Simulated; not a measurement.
Two members of one family (Methyldiphenylsulfonium salts), computed with an electronic-structure code in the gas phase. The two geometries come from different levels. Binding counts from free atoms in the multiplicity of their measured ground term, without zero-point energy. The structures are stationary points that may keep the symmetry of their start.

First: methyldiphenylsulfonium hydroxide (singlet, charge 0, PBE0-D4/def2-SVP geometry).

```xyz
29

C    -2.6065    0.0207   -0.2224
S    -1.1065   -0.2711   -1.1916
C    -0.2826    1.2907   -0.4384
C     0.0163    1.4858    0.9123
C     0.5654    2.6931    1.3399
C     0.8254    3.7106    0.4191
C     0.5333    3.5174   -0.9287
C    -0.0222    2.3071   -1.3533
C     0.0301   -1.3527   -0.3040
C     1.3978   -1.1016   -0.4114
C     2.3009   -1.9365    0.2419
C     1.8407   -2.9973    1.0193
C     0.4708   -3.2397    1.1183
C    -0.4402   -2.4319    0.4409
H    -2.4512   -0.3644    0.7940
H    -3.4049   -0.5252   -0.7320
H    -2.7743    1.1029   -0.1874
H    -0.1644    0.6872    1.6379
H     0.7980    2.8422    2.3975
H     1.2604    4.6546    0.7560
H     0.7386    4.3101   -1.6541
H    -0.2562    2.1476   -2.4108
H     1.7577   -0.2494   -0.9922
H     3.3738   -1.7483    0.1471
H     2.5512   -3.6438    1.5415
H     0.1040   -4.0792    1.7143
H    -1.5065   -2.6566    0.4293
O    -2.0690   -1.8633   -1.7307
H    -1.4802   -2.3091   -2.3525
```

```tsv
level	HOMO (eV)	LUMO (eV)	gap (eV)	binding per atom (eV)
PBE-D4/def2-SVP	-4.48	-1.46	3.01	4.93
PBE-D4/def2-TZVP	-4.82	-1.62	3.20	4.89
r2SCAN-D4/def2-TZVP	-5.04	-1.47	3.56	4.74
PBE0-D4/def2-SVP	-5.80	-0.63	5.16	4.83
PBE0-D4/def2-TZVP	-6.05	-0.77	5.28	4.78
```

Second: methyldiphenylsulfonium 2,4-difluorobenzenesulfonate (singlet, charge 0, PBE-D4/def2-SVP geometry).

```
atom   x (Å)   y (Å)   z (Å)
  C1  -1.548   0.359   0.256
  S2  -0.299  -0.002  -1.008
  C3  -1.283   0.382  -2.497
  C4  -1.782   1.665  -2.780
  C5  -2.551   1.857  -3.934
  C6  -2.817   0.779  -4.796
  C7  -2.310  -0.498  -4.508
  C8  -1.536  -0.700  -3.354
  C9   0.807   1.430  -1.013
 C10   1.486   1.694  -2.214
 C11   2.398   2.757  -2.256
 C12   2.625   3.535  -1.111
 C13   1.948   3.242   0.083
 C14   1.034   2.178   0.150
 H15  -2.066   1.301   0.000
 H16  -1.030   0.401   1.247
 H17  -2.237  -0.504   0.225
 H18  -1.555   2.511  -2.112
 H19  -2.945   2.859  -4.166
 H20  -3.421   0.937  -5.702
 H21  -2.515  -1.341  -5.184
 H22  -1.127  -1.696  -3.118
 H23   1.303   1.084  -3.112
 H24   2.934   2.972  -3.192
 H25   3.345   4.367  -1.145
 H26   2.141   3.831   0.991
 H27   0.559   1.917   1.110
 O28   0.154   0.552   2.704
 S29   1.243  -0.428   2.312
 O30   2.610  -0.046   2.740
 O31   1.122  -0.836   0.854
 C32   0.840  -1.944   3.221
 C33   1.757  -2.448   4.155
 C34   1.482  -3.617   4.879
 C35   0.269  -4.278   4.646
 F36  -0.015  -5.402   5.329
 C37  -0.668  -3.804   3.717
 C38  -0.362  -2.636   3.012
 F39  -1.264  -2.182   2.120
 H40   2.694  -1.889   4.292
 H41   2.189  -4.025   5.615
 H42  -1.614  -4.335   3.547
```

Task: Estimate the same table for the second.

Result: 
```
              level  HOMO (eV)  LUMO (eV)  gap (eV)  binding per atom (eV)
    PBE-D4/def2-SVP      -4.88      -2.62      2.26                   5.11
   PBE-D4/def2-TZVP      -5.26      -2.74      2.52                   5.08
r2SCAN-D4/def2-TZVP      -5.58      -2.61      2.97                   4.90
   PBE0-D4/def2-SVP      -6.49      -1.80      4.70                   4.97
  PBE0-D4/def2-TZVP      -6.75      -1.89      4.86                   4.93
```

Wall time of the runs: PBE-D4/def2-SVP single point (5 runs, 29 to 42 atoms), 4.2 to 47 s each on 2 to 4 threads, plus one NVIDIA H100 GPU for one of the runs; PBE-D4/def2-TZVP single point (5 runs, 29 to 42 atoms), 6 to 18 s each on 2 to 4 threads, plus one NVIDIA H100 GPU for 4 of the runs; PBE0-D4/def2-TZVP single point (5 runs, 29 to 42 atoms), 7.5 to 61 s each on 2 to 4 threads, plus one NVIDIA H100 GPU for 4 of the runs; r2SCAN-D4/def2-TZVP single point (2 runs, 29 to 42 atoms), 7 to 38 s each on 2 to 4 threads, plus one NVIDIA H100 GPU for one of the runs; PBE0-D4/def2-SVP single point (5 runs, 29 to 42 atoms), 4.7 to 68 s each on 2 to 4 threads, plus one NVIDIA H100 GPU for one of the runs; PBE-D4/def2-SVP relaxation (42 atoms), 63 s on one NVIDIA H100 GPU, with 2 threads; PBE0-D4/def2-SVP relaxation (29 atoms), 4.2 min on 4 threads. They ran on 2 to 4 threads of AMD EPYC 7R13 or Arm Neoverse V2, plus one NVIDIA H100 GPU for 12 of the runs. The times give a sense of scale, and aren't a controlled comparison. The hosts and some GPUs were shared, so the times are rough. The program was a development build.
